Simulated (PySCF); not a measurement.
sulfolane (C$_{4}$H$_{8}$O$_{2}$S), singlet, at a GFN2-xTB geometry. Base run: B3LYP/3-21G (PySCF).

Geometry (Å):
```xyz
15

O      1.5995     0.8755    -0.6769
S      0.6021     0.3988     0.2414
O      0.7865     0.7046     1.6334
C     -1.0664     0.9279    -0.2996
C     -1.6070    -0.3144    -0.9728
C     -1.1508    -1.5119    -0.1328
C      0.3510    -1.4016     0.0128
H     -1.6177     1.1970     0.5961
H     -0.9607     1.7812    -0.9593
H     -2.6944    -0.2888    -1.0539
H     -1.1883    -0.3972    -1.9775
H     -1.4427    -2.4509    -0.6046
H     -1.6181    -1.4612     0.8525
H      0.7534    -1.9184     0.8762
H      0.8848    -1.6823    -0.8898
```
Charge 0, spin multiplicity 1.
All else is at PySCF's defaults.
Base energy -702.00907 Eh.

The base run was repeated with changes; each row names its change, and settings that it needs were set with it.

```csv
change,ΔE vs base (eV),<S^2>,SCF cycles,dipole (D)
base,0.00,0.000,10,5.54
charge = 0; multiplicity = 3,7.11,2.006,15,3.91
charge = 1; multiplicity = 4,17.15,3.762,20,-
charge = 1; multiplicity = 2,9.54,0.754,17,-
reference = unrestricted,0.00,0.000,10,5.54
charge = 0; multiplicity = 3; reference = restricted open-shell,7.16,2.000,14,3.93
charge = 0; multiplicity = 5,15.18,6.011,23,2.40
charge = 2; multiplicity = 1,26.11,0.000,15,-
charge = -1; multiplicity = 2,3.77,0.752,16,-
charge = 0; multiplicity = 5; reference = restricted open-shell,14.76,6.000,40,1.76
```

Open shells are given as the SCF converged; they aren't shown to be the lowest states, and a large step between rows can be another state.

All states are at the same geometry, so the differences are vertical. Another spin state of an ion may lie lower. Anions depend strongly on diffuse functions, and one that lies above the neutral species isn't bound at this level. A row whose <S^2> is well above S(S+1) is a mixture of spin states.
